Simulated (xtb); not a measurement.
Input for xtb:
```
$ xtb mol.xyz --gfn 2 --chrg -1 --vipea --json

# file mol.xyz
8

C      1.11701280    -0.45538201     0.16584940
C      0.08054857     0.68537464     0.06351505
O     -1.26679294     0.00053142    -0.21741353
H     -1.54067912    -0.29799928     0.65522787
H      0.27418481     1.16455386    -0.94448532
H      2.12245125    -0.01877928     0.23543440
H      0.95379974    -1.03911597     1.08571755
H      1.13921864    -1.19286638    -0.66877288
```

What does this run give for the vertical ionisation energy (with the method's empirical shift), vertical electron affinity (with the method's empirical shift)?


- vertical ionisation energy (with the method's empirical shift) = 0.53 eV
- vertical electron affinity (with the method's empirical shift) = -15.49 eV

The molecule is already an anion, and a dianion this small doesn't bind its extra electron. Only the method's minimal basis keeps that electron on the molecule, so the affinity shows what the run prints, not a physical electron affinity.
